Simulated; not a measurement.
A set of 12 reactions (ligand exchange), with CCSD(T)/CBS values in kJ/mol:

```tsv
reaction	ΔE
`CBC(Cl)=C=S` + `[NH2][AlH2]` → `CB[NH][AlH2]` + `S=C=CCl`	-45.1
`C=C[SiH2][AlH2]` + `BN` → `BN[SiH2]C=C` + `[AlH3]`	-43.5
`F[SiH2][SiH](F)Br` + NH₃ → `N[SiH](F)[SiH2]F` + HBr	31.2
`[SiH3]O[Si]O[SiH3]` + `C=N[SiH2]N` → `C=N[SiH2]N[SiH3]` + `O[Si]O[SiH3]`	39.5
`[CH3][Al]([OH])[SiH2]F` + HBr → `[CH3][Al]([OH])[Br]` + `F[SiH3]`	-181.9
`N[SiH](F)OCF` + `CBO` → `CBO[SiH](N)F` + `OCF`	0.4
`[SiH3]N[SiH2]Cl` + `C=CN[SiH2]Cl` → `C=CN([SiH2]Cl)[SiH2]Cl` + `N[SiH3]`	14.9
`[NH2][AlH][CH2]Br` + `C=N` → `C=[N][AlH][NH2]` + `CBr`	-60.7
`COB(F)Cl` + H₂Se → `FB(Cl)[SeH]` + CH₃OH	79.0
`[NH2][Ti]([OH])([F])[F]` + CH₃OH → `C[O][Ti]([OH])([F])[F]` + NH₃	-72.3
`C[SiH2]C(=O)O` + `[NH2][GeH3]` → `C[SiH2][NH][GeH3]` + `O=CO`	-69.2
`[CH3][Al-]1([CH3])[O]C=CC=[O+]1` + `N=C=O` → `[CH3][Al]([CH3])[N]=C=O` + `O=C/C=C\O`	101.2
```

Computed with an electronic-structure code on PBE0-D4/def2-TZVP structures; ΔE is electronic, products minus reactants. CCSD(T)/CBS is the MP2 limit (def2-TZVPP, def2-QZVPP) plus CCSD(T) − MP2 in def2-TZVPP, frozen cores. This one scheme is used for every species. Functionals use def2-TZVPP. B3LYP here is the variant with VWN-RPA as its local correlation; programs differ in this. For Br, Ge, Se, Ti outer-core shells are correlated without core-valence functions, which leaves a few kJ/mol of doubt a bond. Scalar relativity is left out up to krypton. One conformer a species, not always the lowest. Close contacts that the SMILES don't draw, and that count in the energies: H···Al 1.95 Å in `CB[NH][AlH2]`; Br···Al 2.84 Å in `[NH2][AlH][CH2]Br`.

Problem. Give the mean, mean absolute and largest difference (level minus CCSD(T)/CBS, kJ/mol) for: PBE-D4, B3LYP-D4, ωB97M-V, PBE, PBE0, B3LYP, HF/def2-TZVPP, MP2/def2-TZVPP, SCS-MP2/def2-TZVPP, CCSD(T)/def2-TZVPP, HF/def2-QZVPP, HF/CBS(def2), MP2/CBS(def2), CCSD/CBS(def2). (Estimate.)

Solution. The program gave:
| level | mean | mean absolute | largest |
| --- | --- | --- | --- |
| PBE-D4 | 4.0 | 7.9 | 24.2 |
| B3LYP-D4 | 1.5 | 4.1 | -8.6 |
| ωB97M-V | 0.1 | 2.5 | 6.4 |
| PBE | 4.1 | 8.8 | 26.6 |
| PBE0 | 2.7 | 5.5 | 19.0 |
| B3LYP | 1.7 | 6.5 | 14.2 |
| HF/def2-TZVPP | -0.8 | 11.4 | -20.9 |
| MP2/def2-TZVPP | -3.2 | 4.6 | -11.0 |
| SCS-MP2/def2-TZVPP | -2.7 | 4.3 | -9.8 |
| CCSD(T)/def2-TZVPP | -0.5 | 1.7 | -5.1 |
| HF/def2-QZVPP | -0.8 | 12.0 | 20.8 |
| HF/CBS(def2) | -0.8 | 12.1 | 21.0 |
| MP2/CBS(def2) | -2.7 | 4.8 | -13.3 |
| CCSD/CBS(def2) | -0.1 | 1.9 | -3.1 |

The largest T1 diagnostic in the set is 0.024, for `[NH2][Ti]([OH])([F])[F]` (customary mark 0.02).

CCSD(T)/CBS is a level of theory with its own doubt, and the functionals carry their triple-zeta basis error, so these figures describe this set and don't rank the functionals.

Wall times of runs on species here (2 to 17 atoms): PBE-D4/def2-TZVPP single point (45 runs), 0.4 to 4.8 s each on 2 to 4 threads, plus one NVIDIA H100 GPU for 4 of the runs; B97M-V/def2-TZVPP single point (40 runs), 1 to 17 s each on 2 to 4 threads, plus one NVIDIA H100 GPU for 2 of the runs; MP2/def2-QZVPP single point (31 runs), 3.9 to 43 s each on 2 to 4 threads, plus one NVIDIA H100 GPU for 4 of the runs; PBE0-D4/def2-TZVP vibrational analysis (39 runs), 3.5 s to 5 min each on 2 to 4 threads, plus one NVIDIA H100 GPU for one of the runs. They ran on various AMD EPYC, Arm Neoverse and Intel Xeon processors (where recorded). Some hosts and some GPUs were shared, so the times are rough. The program was a development build.
